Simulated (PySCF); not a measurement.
**Finite-field polarisability of Zn²⁺ (zinc, charge +2)**

[Ar] 3d10, closed-shell 1S. All numbers are calculated (PySCF 2.14, no relativity, point nucleus, in def2-TZVPPD (6s6p4d2f1g, 67 functions)). Frozen: [Ar]. Energy changes in a uniform field (μhartree):

```tsv
axis	F (au)	HF	MP2	CCSD	CCSD(T)
x	0.011	-98.563	-112.792	-107.497	-109.467
x	0.022	-394.436	-451.473	-430.256	-438.163
```

(1) Derive α along x at CCSD(T) from the two fields.

(2) And the mean polarisability at each level?

Answers

(1) With ΔE = −αF²/2 − γF⁴/24, α = −(16 ΔE(F) − ΔE(2F))/(6F²) = 1.809 bohr³.

(2) HF 1.629, MP2 1.864, CCSD 1.776, CCSD(T) 1.809 bohr³.
